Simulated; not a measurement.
Task: Coulomb parameter of the 5f shell of neutral einsteinium in the model configuration [Rn] 5f9.5 7s2 7p1.5, as a second difference U = [E(n + 0.5) + E(n - 0.5) - 2 E(n)] / (0.5)^2 with all orbitals relaxed. "Bare": the charge of the atom changes with n. "Screened": the 7p shell takes up the change at fixed total charge, which measures U(5f,5f) + U(7p,7p) - 2 U(5f,7p). Calculated with a radial shooting solver on a logarithmic mesh with Libxc functionals: scalar-relativistic Kohn-Sham, PBE, spin-unpolarised, spherical densities, finite nucleus; Fermi nuclear charge, rms radius 5.85 fm (estimated from 0.836 A^(1/3) + 0.57 fm). Estimate both.

Result: U(bare) = 12.311 eV, U(screened by 7p) = 6.636 eV, against the Slater integral F0(5f,5f) = 22.943 eV with frozen orbitals. The step up makes a negative ion, whose loosely bound charge lowers the bare value.

Time and hardware: 5 timed runs behind this took 0.17 to 0.19 s of wall time each (median 0.18 s), on one thread (processor not recorded).
